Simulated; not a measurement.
Species: Al XII. Configuration: 1s1 2s1 (not the ground configuration). Method: Dirac Kohn-Sham, BLYP, spin-unpolarised, spherical densities, finite nucleus; Fermi nuclear charge, rms radius 3.061 fm; computed with a radial shooting solver on a logarithmic mesh with Libxc functionals.

Normalised radial functions P(r) = r R(r) (large component), r in bohr:

r,1s1/2,2s1/2
0.00424,0.3795,0.1279
0.005138,0.4540,0.1529
0.006225,0.5419,0.1825
0.007543,0.6449,0.2171
0.00914,0.7646,0.2572
0.01107,0.9026,0.3033
0.01342,1.0597,0.3557
0.01626,1.2363,0.4141
0.0197,1.4310,0.4779
0.02387,1.6408,0.5456
0.02892,1.8598,0.6143
0.03505,2.0790,0.6796
0.04246,2.2854,0.7353
0.05145,2.4616,0.7724
0.06234,2.5870,0.7796
0.07554,2.6393,0.7434
0.09153,2.5975,0.6492
0.1109,2.4478,0.4838
0.1344,2.1889,0.2395
0.1628,1.8373,-0.0810
0.1973,1.4286,-0.4587
0.239,1.0128,-0.8543
0.2896,0.6424,-1.2098
0.3509,0.3564,-1.4568
0.4252,0.1680,-1.5346
0.5152,0.0650,-1.4190
0.6243,0.0198,-1.1419
0.7564,0.0045,-0.7866
0.9166,0.0007,-0.4536
1.111,0.0001,-0.2128
1.346,0.0000,-0.0779
1.63,0.0000,-0.0208

1s1/2: eigenvalue -2131.3 eV, 0 radial nodes, <r> = 0.116 bohr, 90 % of the charge inside 0.207 bohr. 2s1/2: eigenvalue -486.25 eV, 1 radial node at r = 0.156 bohr, <r> = 0.483 bohr, 90 % of the charge inside 0.737 bohr.

Run time: the calculation behind this took 0.03 s (wall time) on one thread (processor not recorded).
